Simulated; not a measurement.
Relaxation path of C2H10OSi2 (intended: SMILES COC[SiH2][SiH3]) (all coordinates scaled by 0.85). Calculation: PBE0/def2-TZVP, restricted.

SMILES: COC[SiH2][SiH3]
```xyz
15

C      2.0970    -0.2870    -0.3572
O      1.0416     0.2615    -0.2142
C      0.4192    -0.2988     0.6431
Si    -0.9848     0.4210     0.8091
Si    -1.9497     0.3061    -0.8216
H      2.6110    -0.2542     0.4362
H      1.9819    -1.1823    -0.6401
H      2.5810     0.1638    -1.0292
H      0.8667    -0.2508     1.4750
H      0.2530    -1.2011     0.4121
H     -0.8055     1.6220     1.1047
H     -1.6351    -0.1410     1.7163
H     -2.1250    -0.8963    -1.1139
H     -1.2953     0.8643    -1.7283
H     -3.0561     0.8728    -0.6919
```
Charge 0, spin multiplicity 1.

Energy above the end point at the optimiser's evaluations (trial steps that it rejected included):

```
evaluation | kcal/mol
        1 | ############################## 294.33
        2 | ######## 81.11
        3 | ## 15.94
        4 |  3.33
        5 |  0.67
        6 |  0.22
        7 |  0.05
        8 |  0.02
        9 |  0.01
       10 |  0.01
       11 |  0.00
       12 |  0.00
       13 |  0.00
       14 |  0.00
       15 |  0.00
       16 |  0.00
       17 |  0.00
       18 |  0.00
```

Distances along the way (Å):

```json
[
 {"evaluation": "1", "Si4–Si5": "1.90", "C3–Si4": "1.59", "Si4–H12": "1.25"},
 {"evaluation": "4", "Si4–Si5": "2.28", "C3–Si4": "1.85", "Si4–H12": "1.48"},
 {"evaluation": "7", "Si4–Si5": "2.34", "C3–Si4": "1.90", "Si4–H12": "1.49"},
 {"evaluation": "11", "Si4–Si5": "2.34", "C3–Si4": "1.90", "Si4–H12": "1.49"},
 {"evaluation": "14", "Si4–Si5": "2.34", "C3–Si4": "1.90", "Si4–H12": "1.49"},
 {"evaluation": "18", "Si4–Si5": "2.34", "C3–Si4": "1.90", "Si4–H12": "1.49"}
]
```

Outcome: the intended bonds are there; minimum (C1).
